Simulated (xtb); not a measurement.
C6H16NSi, charge +1, singlet, geometry from GFN2-xTB (a state made from the parent by changing its charge), atoms displaced at random by about 0.1 Å a coordinate. Base run: GFN1-xTB (xtb 6.7.1).

The xtb input:
```
$ xtb mol.xyz --gfn 1 --chrg 1 --opt --json

# file mol.xyz
24

C      1.81736436     0.27554146    -1.80887176
C      1.23007357    -0.56425597    -0.44300732
C      2.03813332    -1.10705959     0.67339036
N      0.00426822    -0.09119005    -0.01418312
Si     0.15229181     1.15348232     1.27597980
C     -1.21081681    -0.44124788    -0.78071374
C     -1.92352490    -1.57104228     0.13566014
C     -2.30279353     0.66891027    -0.76681660
H      1.17357792     0.29511580    -2.36851175
H      2.69387183    -0.40223558    -1.85502829
H      2.23692540     1.07856994    -1.24635624
H      0.74813815    -1.70835812    -0.79713630
H      1.68157944    -1.51932033     1.35055888
H      2.88085051    -1.84659570     0.34780385
H      2.68260696    -0.24086433     0.98338738
H     -1.11565995     1.78907544     1.73573432
H      1.41858190     1.42498998     1.94063526
H     -0.74718036    -0.52041908    -1.73682141
H     -1.24326292    -2.49520924     0.05777168
H     -2.19600884    -1.01657755     0.93328516
H     -2.88248704    -1.88076162    -0.51663228
H     -2.90886277     1.09018151     0.25573207
H     -3.09381687     0.46953694    -1.32788499
H     -1.74906035     1.81888063    -1.15689979
```

Each row names what was changed in the base input (with any setting that the change needs).

```tsv
change	ΔE vs base (mEh)	optimiser steps
base	0.000	47
opt level = lax	0.081	40
opt level = loose	0.081	40
opt level = crude	___	8
alpb = methanol	___	47
opt level = sloppy	0.097	39
opt level = vtight	-0.004	54
alpb = acetonitrile	___	47
opt level = tight	-0.003	49
engine = lbfgs	0.005	-
```

Complete the blanks.


- opt level = crude, ΔE vs base (mEh): 6.153
- alpb = methanol, ΔE vs base (mEh): -71.726
- alpb = acetonitrile, ΔE vs base (mEh): -76.684
